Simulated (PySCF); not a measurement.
A homologous series of growing length: n-germane amino/cyano. Gas-phase values, no solvent. One relaxed conformer stands for each flexible species; it need not be the lowest. Strings in code marks are SMILES. All members: neutral, multiplicity 1. Level: TPSSh-D3(BJ)/def2-TZVP // PBE0-D3(BJ)/def2-SVP (PySCF). 

```json
[
 {"species": "`N#[C][GeH2][GeH2][GeH2][GeH2][GeH2][NH2]`", "n (atoms other than H)": "8", "1/n": "0.1250", "HOMO–LUMO gap (eV)": "5.25"},
 {"species": "`N#[C][GeH2][GeH2][GeH2][GeH2][NH2]`", "n (atoms other than H)": "7", "1/n": "0.1429", "HOMO–LUMO gap (eV)": "5.45"},
 {"species": "`N#[C][GeH2][GeH2][GeH2][NH2]`", "n (atoms other than H)": "6", "1/n": "0.1667", "HOMO–LUMO gap (eV)": "withheld"},
 {"species": "`N#[C][GeH2][GeH2][NH2]` (C–Ge–Ge–N torsion 171°, Ge–Ge–N–H torsion -70°)", "n (atoms other than H)": "5", "1/n": "0.2000", "HOMO–LUMO gap (eV)": "6.08"},
 {"species": "`N#[C][GeH2][NH2]` (C–Ge–N–H torsion 64°)", "n (atoms other than H)": "4", "1/n": "0.2500", "HOMO–LUMO gap (eV)": "6.22"}
]
```

### Question
Fit HOMO–LUMO gap = a + b·x to the 4 complete rows by least squares, with x = 1/n. Give a, b and the rms residual, and predict the withheld value.

### Answer
Means of the 4 rows: x̄ = 0.17947, ȳ = 5.75 eV. Σ(x − x̄)² = 0.0097003 and Σ(x − x̄)(y − ȳ) = 0.07813, so b = 8.054 and a = ȳ − b·x̄ = 4.305 eV. The rms residual is 0.101 eV. At x = 0.1667 the line gives 5.65 eV. The run for `N#[C][GeH2][GeH2][GeH2][NH2]` gave 5.74 eV, so the line is off by 0.09 eV, within twice the rms residual.

Codes: PySCF.
